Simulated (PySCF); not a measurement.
C₉H₆CrO₃, neutral, multiplicity 1. Atoms are numbered in the order given.

```xyz
19

Cr     0.0000     0.0000     0.1089
C      1.2305    -0.7104    -1.6226
C      0.0000    -1.4089    -1.6045
C     -1.2305    -0.7104    -1.6226
C     -1.2201     0.7044    -1.6045
C      0.0000     1.4208    -1.6226
C      1.2201     0.7044    -1.6045
H      2.1737    -1.2550    -1.5882
H      0.0000    -2.4990    -1.5588
H     -2.1737    -1.2550    -1.5882
H     -2.1642     1.2495    -1.5588
H      0.0000     2.5099    -1.5882
H      2.1642     1.2495    -1.5588
O      2.1352     1.2328     1.8199
C      1.3030     0.7523     1.1799
O      0.0000    -2.4655     1.8199
C      0.0000    -1.5046     1.1799
O     -2.1352     1.2328     1.8199
C     -1.3030     0.7523     1.1799
```

Geometry: B3LYP-D3(BJ)/def2-SVP. The multiplicity is an assumed one; no other spin state was optimised. The isomer is the one that the SMILES or the coordinates give; other isomers of the formula were not compared.

Vertical ionisation energy (IE) and electron affinity (EA) in eV. Rows of orbital energies are one-electron estimates. Where ΔSCF, EOM or ADC give a negative EA the extra electron is unbound and the value depends on the basis.

```json
[
 {"level": "−ε(HOMO), −ε(LUMO), ωB97X/def2-SVP (PySCF)", "IE": "___", "EA": "___"},
 {"level": "−ε(HOMO), −ε(LUMO), PBE/def2-SVP (PySCF)", "IE": "4.96", "EA": "1.83"}
]
```

What belongs in the gaps? (The exact figures need the calculation; the answer reports its results.)


- −ε(HOMO), −ε(LUMO), ωB97X/def2-SVP (PySCF), IE: 7.95
- −ε(HOMO), −ε(LUMO), ωB97X/def2-SVP (PySCF), EA: -1.14
